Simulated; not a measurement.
Wavefunction ladder for C₂H₇ClOSi (`OCC[SiH2]Cl`)

Z-matrix (Å, degrees):
```
C
C 1 1.520
O 1 1.412 2 113.0
H 1 1.093 2 110.1 3 -117.6
H 1 1.098 2 110.0 3 124.6
Si 2 1.866 1 114.7 3 175.8
H 2 1.097 1 110.4 3 -62.4
H 2 1.097 1 109.5 3 54.9
H 3 0.961 1 108.3 2 64.0
Cl 6 2.063 2 109.7 1 62.2
H 6 1.482 2 110.9 1 -179.2
H 6 1.484 2 111.5 1 -56.3
```

Charge 0, multiplicity 1. All single points use the PBE0-D4/def2-TZVP geometry. It is one conformer, not always the lowest. Frozen core, restricted reference. CBS rows extrapolate triple and quadruple zeta; past MP2 they add the triple-zeta difference.

| basis | HF (Eh) | MP2 corr. | CCSD corr. | (T) | CCSD(T) total |
| --- | --- | --- | --- | --- | --- |
| def2-SVP | -902.80084 | -0.70129 | -0.76121 | -0.01903 | -903.58108 |
| def2-TZVPP | -903.24546 | -0.90193 | -0.95702 | -0.03688 | -904.23936 |
| def2-QZVPP | -903.27472 | -0.97313 | – | – | – |
| CBS(def2) | -903.27875 | -1.02588 | -1.08096 | as TZ | -904.39659 |

Wall times of runs on this molecule (12 atoms): PBE0-D4/def2-SVP single point, 1.3 s; CCSD(T)/def2-TZVPP single point, 3.7 min. They ran on 4 threads of Arm Neoverse V1 (where recorded). Some hosts were shared with other jobs. The program was a development build.
